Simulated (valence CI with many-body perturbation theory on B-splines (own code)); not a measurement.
Values are calculated unless marked as measured or tabulated.
Bk LXV: magnetic and hyperfine properties of the levels

Method: configuration interaction combined with many-body perturbation theory (CI+MBPT): five valence electrons over a frozen Dirac-Fock core [Ar] 3d10, a basis of 9 s, 9 p, 8 d, 6 f, 3 g, 1 h functions for each j, with the one-electron correlation potential Σ1, the two-electron term Σ2, the three-electron term Σ3, Breit, model QED; selected CI, second order for the rest (own B-spline code, finite nucleus).

No measured spectrum was set against this ion. As an estimate, large intervals hold to a few tenths of a per cent, small ones and those within an open d or f shell to about a per cent. Among the levels kept, up to 520 cm⁻¹ of a level comes from second order outside the variational space, and about a tenth of that is noise between levels of different J, which matters for small intervals.

A/g_I is the dipole constant over the nuclear g factor μ/I (μ in nuclear magnetons, uniformly magnetised nucleus), B/Q the quadrupole constant per barn. Both hold the static response of the core; the bare values leave it out. Large factors of s and p1/2 electrons are usually good to 5 to 10 %; those of open d and f shells near neutrality can be off by tens of per cent, and small factors of p3/2, d and f electrons come from cancelling terms and can be off by a factor of two or in sign, in half-filled shells by more. B is blank for J = 1/2, where it vanishes, and for nearly pure S terms. Energies count from the lowest level.

Levels are named by their leading jj configuration (3d3/2^4 stands for four electrons in 3d with j = 3/2), which in mixed levels can hold well under half, so a name can repeat and another be missing. Letters in brackets count levels of one name in rising energy.

| Level | E (eV) | g | A/g_I (MHz) | A/g_I bare | B/Q (MHz/b) | B/Q bare |
| --- | --- | --- | --- | --- | --- | --- |
| (4s^2 4p1/2^2 4p3/2) J=3/2 | 0.00 | 1.335 | 168000 | 162000 | 364000 | 355000 |
| (4s^2 4p1/2^2 4d3/2) J=3/2 | 239.20 | 0.783 | 88500 | 89200 | 67100 | 66600 |
| (4s^2 4p1/2^2 4d5/2) J=5/2 | 333.22 | 1.195 | 34800 | 35400 | 53400 | 52700 |
| (4s^2 4p1/2 4p3/2^2) J=3/2 | 405.16 | 1.458 | -340000 | -335000 | 18500 | 18100 |
| (4s^2 4p1/2 4p3/2^2) J=5/2 | 412.79 | 1.189 | 681000 | 662000 | -971 | -916 |
| (4s^2 4p1/2 4p3/2^2) J=1/2 | 423.04 | 0.651 | 2730000 | 2660000 |  |  |
| (4s 4p1/2^2 4p3/2^2) J=5/2 | 570.19 | 1.461 | 1590000 | 1540000 | 52700 | 51400 |
| (4s 4p1/2^2 4p3/2^2) J=1/2 | 592.86 | 2.027 | 7130000 | 6950000 |  |  |
| (4s^2 4p1/2^2 4f5/2) J=5/2 | 593.79 | 0.846 | 15300 | 17200 | 7410 | 5560 |
| (4s 4p1/2^2 4p3/2^2) J=3/2 | 594.74 | 1.177 | -1190000 | -1160000 | -36600 | -35800 |
| (4s^2 4p1/2^2 4f7/2) J=7/2 | 622.72 | 1.136 | 11200 | 12500 | 514 | -2460 |
| (4s^2 4p1/2 4p3/2 4d3/2) J=5/2 [a] | 642.59 | 0.959 | 509000 | 497000 | -35100 | -33800 |
| (4s^2 4p1/2 4p3/2 4d3/2) J=3/2 [a] | 643.96 | 0.893 | 477000 | 467000 | -218000 | -213000 |
| (4s^2 4p1/2 4p3/2 4d3/2) J=1/2 [a] | 643.99 | 0.190 | 1160000 | 1140000 |  |  |
| (4s^2 4p1/2 4p3/2 4d3/2) J=7/2 | 650.81 | 1.015 | 499000 | 487000 | 417000 | 409000 |
| (4s^2 4p1/2 4p3/2 4d3/2) J=5/2 [b] | 672.65 | 1.147 | -81300 | -79200 | 389000 | 380000 |
| (4s^2 4p1/2 4p3/2 4d3/2) J=3/2 [b] | 676.08 | 1.190 | 29200 | 27600 | 30400 | 29100 |
| (4s^2 4p1/2 4p3/2 4d3/2) J=1/2 [b] | 677.16 | 1.682 | 1080000 | 1050000 |  |  |
| (4s^2 4p1/2 4p3/2 4d5/2) J=7/2 [a] | 725.31 | 1.306 | -209000 | -203000 | 399000 | 390000 |
| (4s^2 4p1/2 4p3/2 4d5/2) J=9/2 | 734.20 | 1.180 | 377000 | 368000 | 411000 | 402000 |
| (4s^2 4p1/2 4p3/2 4d5/2) J=3/2 [a] | 735.67 | 1.329 | -480000 | -466000 | -145000 | -142000 |
| (4s^2 4p1/2 4p3/2 4d5/2) J=5/2 [a] | 738.52 | 1.110 | 545000 | 532000 | -267000 | -260000 |
| (4s^2 4p1/2 4p3/2 4d5/2) J=5/2 [b] | 752.46 | 1.289 | -238000 | -232000 | 743 | 1080 |
| (4s^2 4p1/2 4p3/2 4d5/2) J=7/2 [b] | 754.74 | 1.133 | 450000 | 440000 | -24700 | -23600 |
| (4s^2 4p1/2 4p3/2 4d5/2) J=3/2 [b] | 758.55 | 0.935 | 850000 | 831000 | 37200 | 36500 |
| (4s^2 4p1/2 4p3/2 4d5/2) J=1/2 | 760.54 | 1.214 | -903000 | -875000 |  |  |
| (4s 4p1/2^2 4p3/2 4d3/2) J=5/2 [a] | 806.26 | 1.246 | 1200000 | 1170000 | 121000 | 118000 |
| (4s 4p1/2^2 4p3/2 4d3/2) J=3/2 [a] | 807.13 | 1.255 | 630000 | 613000 | 3470 | 2820 |
| (4s 4p1/2^2 4p3/2 4d3/2) J=1/2 [a] | 807.63 | 2.316 | 3880000 | 3770000 |  |  |
| (4s 4p1/2^2 4p3/2 4d3/2) J=7/2 | 814.30 | 1.227 | 1150000 | 1120000 | 408000 | 399000 |
| (4s 4p1/2^2 4p3/2 4d3/2) J=3/2 [b] | 827.59 | 1.047 | 497000 | 485000 | -224000 | -218000 |
| (4s^2 4p3/2^3) J=3/2 | 829.88 | 1.270 | 243000 | 235000 | -356000 | -347000 |
| (4s 4p1/2^2 4p3/2 4d3/2) J=5/2 [b] | 835.59 | 0.924 | -516000 | -502000 | 250000 | 245000 |
| (4s 4p1/2^2 4p3/2 4d3/2) J=1/2 [b] | 836.36 | 0.543 | 1180000 | 1150000 |  |  |
| (4s 4p1/2^2 4p3/2 4d5/2) J=9/2 | 887.27 | 1.336 | 892000 | 870000 | 413000 | 404000 |
| (4s^2 4p1/2 4d3/2^2) J=5/2 | 887.78 | 0.758 | 586000 | 574000 | 27900 | 27300 |
| (4s 4p1/2^2 4p3/2 4d5/2) J=5/2 [a] | 901.33 | 1.368 | 1410000 | 1370000 | -209000 | -204000 |
| (4s 4p1/2^2 4p3/2 4d5/2) J=7/2 [a] | 908.49 | 1.257 | 461000 | 449000 | 225000 | 220000 |
| (4s 4p1/2^2 4p3/2 4d5/2) J=3/2 [a] | 910.10 | 1.114 | -838000 | -814000 | -199000 | -194000 |
| (4s^2 4p1/2 4d3/2^2) J=1/2 | 914.73 | 0.643 | 2710000 | 2650000 |  |  |

The run behind this took 4.3 min of wall time on one thread of Arm Neoverse V1. The host was shared with other jobs, which can slow a run.
